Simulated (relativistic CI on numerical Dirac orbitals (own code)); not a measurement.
**Ds²⁺: what numerical and physical settings do to a radial Dirac CI calculation**

Reference input:

```
atom Ds  Z=110  charge=2  electrons=108
nucleus A=282  rms_radius_fm=6.0522
hamiltonian dirac-coulomb  breit=on  qed=on  c_scale=1
orbitals kli  potential=per-configuration
slater_scale 1
correlation none
mixing on
grid step=0.0125 r_max=107.9
scf mixing=0.4 start=green max_iterations=150 tolerance=2e-08 node_fill=0.05
configurations
  [Rn] 5f14 6d6 7s2
  [Rn] 5f14 6d7 7s
end
```

Computed lowest total energy -44908.07399 Ha, first excitation 4414.4 cm⁻¹, 28 SCF steps. Runs with settings changed; * marks those that are bad on purpose:

```tsv
Changed	Outcome	Lowest level	ΔE (Ha)	First excitation (cm⁻¹)	SCF steps	Message
iteration limit 30	converged	6d7.7s 5F_5	0	4414.4	28	
SCF tolerance 0.0001	converged	6d7.7s 5F_5	-1.82e-06	4414.9	20	
end of the grid at 323.7 bohr	converged	6d7.7s 5F_5	7.28e-12	4414.4	28	
SCF mixing 0.7, nuclear radius 6.6574 fm, grid step 0.008	converged	6d7.7s 5F_5	15.1	4547.0	24	
SCF mixing 1.3 *	converged	6d7.7s 5F_5	-3.42e-09	4414.4	47	
grid step 0.3 *	converged	6d6.7s2 5D_4	-19.1	1651.6	27	orbitals of one symmetry overlap by 5.6e-02
```

With so few configurations and no correlation the model can put configurations in the wrong order.
